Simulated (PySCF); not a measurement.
**XPS shifts beside NMR shieldings**

Compound: C3H4N2OS.
Atom-mapped SMILES: `[CH3:1][S:2][c:3]1[n:4][n:5][cH:6][o:7]1`

Binding energies: delta-SCF UKS SCAN, pcX-2 on the ionised atom, pcseg-1 elsewhere, spin-free X2C in PySCF 2.14.0. Shieldings: GIAO PBE0/pcSseg-1, non-relativistic, same geometry.

```csv
atom,isotropic shielding (ppm)
C1,166.3
C3,12.4
C6,27.7
```

**Question.** What are the C 1s binding energies of these atoms?

**Answer.** 
```
atom                          environment  C 1s (eV)  isotropic shielding (ppm)
  C1                      S-methyl carbon     291.77                      166.3
  C6  aromatic CH next to a ring nitrogen     292.97                       27.7
  C3          substituted aromatic carbon     293.65                       12.4
```

**Question.** Among the listed atoms, is the one with the highest binding energy also the least shielded?

**Answer.** Yes: C3 has both (293.65 eV, 12.4 ppm).

By binding energy: C1 < C6 < C3. By shielding: C3 < C6 < C1.

The structure is a single GFN2-xTB conformer in the gas phase; no vibrational or solvent corrections.

The values belong to the conformer `[CH3:1][S:2][c:3]1[n:4][n:5][cH:6][o:7]1`: C1–S2–C3–N4 0°.

Run times: of two timed runs behind this (inputs of 11 atoms), the shorter took 24 s of wall time and the longer 68 s, on one thread of Arm Neoverse V1 (where recorded). For example: PBE0/pcSseg-1 NMR shielding, 24 s. Some hosts were shared with other jobs.
